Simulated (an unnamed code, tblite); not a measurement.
Spin states of the cluster Si3C5 (the lowest singlet isomer of a short search), each relaxed with PBE-D4/def2-SVP in the unnamed code. Electronic energies in the gas phase.

The xTB rows come from tblite. LC-ωPBE has ω = 0.4 bohr⁻¹. B3LYP takes the VWN-RPA correlation. Correlated methods freeze 20 core orbitals. The rows differ in basis, and correlated rows in double-zeta sets carry the largest basis error. In CCSD on the charge 0 quintet the largest single amplitude is 0.18, so its Hartree–Fock determinant may place the open shell otherwise than the density functionals do. HOMO above LUMO, or a gap near zero within one spin, warns that the state may not be the lowest or that an electron is smeared out. The structure comes from a short search, and lower isomers may exist.

Singlet geometry (C2v within 0.1 Å):

Cartesian coordinates in Å:
```
Si -0.904 2.002 -1.385
Si 0.657 -1.188 -2.214
Si 0.192 -0.633 2.797
C -0.073 0.241 -1.065
C -0.517 1.073 0.072
C 0.380 -0.873 0.968
C -0.225 0.362 1.289
C 0.490 -0.984 -0.462
```

Triplet geometry (C2v within 0.1 Å):

Cartesian coordinates in Å:
```
Si 0.614 -0.547 2.435
Si 1.940 -1.558 -0.644
Si -1.938 1.598 -1.359
C 0.710 -0.585 0.498
C -0.342 0.254 1.139
C -0.499 0.429 -1.190
C -1.055 0.852 0.100
C 0.570 -0.442 -0.979
```

Quintet geometry:

Cartesian coordinates in Å:
```
Si 0.548 -1.716 -1.574
Si 0.571 0.739 -1.977
Si 0.363 1.138 2.492
C -0.773 -0.604 -0.777
C 0.155 -1.176 0.253
C -0.378 1.016 0.832
C 0.349 -0.209 1.257
C -0.835 0.811 -0.506
```

⟨S²⟩: triplet 2.01 at PBE0-D4/def2-TZVP (pure 2.00), quintet 6.04 at PBE0-D4/def2-TZVP (pure 6.00).

Run but left out: HF/def2-SVP, HF/def2-TZVP (quintet: a determinant that CCSD turns far, T1 0.050); MP2/def2-SVP, MP2/def2-TZVP (quintet: ⟨S²⟩ 6.28, where a pure state has 6.00).

Only these spin states were relaxed. The quintet has other bonds than the singlet, so the gap mixes isomer and spin.

```json
{"level": "GFN1-xTB", "triplet − singlet (kcal/mol)": "44.2", "quintet − singlet (kcal/mol)": "108.8", "lowest of these": "singlet", "remarks": "–"}
{"level": "PBE-D4/def2-TZVP", "triplet − singlet (kcal/mol)": "35.5", "quintet − singlet (kcal/mol)": "84.9", "lowest of these": "singlet", "remarks": "gap within one spin near zero (triplet)"}
{"level": "r2SCAN-D4/def2-TZVP", "triplet − singlet (kcal/mol)": "35.8", "quintet − singlet (kcal/mol)": "82.0", "lowest of these": "singlet", "remarks": "–"}
{"level": "B3LYP-D4/def2-TZVP", "triplet − singlet (kcal/mol)": "44.7", "quintet − singlet (kcal/mol)": "96.4", "lowest of these": "singlet", "remarks": "–"}
{"level": "LC-ωPBE/def2-TZVP", "triplet − singlet (kcal/mol)": "52.0", "quintet − singlet (kcal/mol)": "101.1", "lowest of these": "singlet", "remarks": "–"}
```

Problem. Estimate the rows for GFN2-xTB, LDA (SPW92)/def2-TZVP, PBE0-D4/def2-TZVP, CCSD/def2-SVP, CCSD(T)/def2-SVP.

Solution. 
```
                level  triplet − singlet (kcal/mol)  quintet − singlet (kcal/mol)  lowest of these                                                              remarks
             GFN2-xTB                          35.6                          83.8          singlet                                                                    –
LDA (SPW92)/def2-TZVP                          37.0                          91.8          singlet                              gap within one spin near zero (triplet)
    PBE0-D4/def2-TZVP                          43.7                          90.8          singlet                                                                    –
        CCSD/def2-SVP                          55.5                         107.2          singlet  large T1 (0.050) (quintet), spin-contaminated (⟨S²⟩ 6.28) (quintet)
     CCSD(T)/def2-SVP                          52.2                         104.0          singlet  large T1 (0.050) (quintet), spin-contaminated (⟨S²⟩ 6.28) (quintet)
```

The xTB methods have no spin-polarisation term.

Time and hardware: timed runs behind this (inputs of 8 atoms), wall time on Arm Neoverse V1. Of these: PBE-D4/def2-TZVP single point in the unnamed code (3 runs), 3.3 to 8.5 s each on 4 threads; B3LYP-D4/def2-TZVP single point in the unnamed code (3 runs), 5.5 to 21 s each on 4 threads; PBE0-D4/def2-TZVP single point in the unnamed code (3 runs), 10 to 21 s each on 4 threads; LC-wPBE/def2-TZVP single point in the unnamed code (3 runs), 4.7 to 24 s each on 4 threads; CCSD(T)/def2-SVP single point in the unnamed code (3 runs), 8.5 to 45 s each on 4 threads. Each time covers all that its run computed. The hosts were shared with other jobs. The unnamed code was a development build.
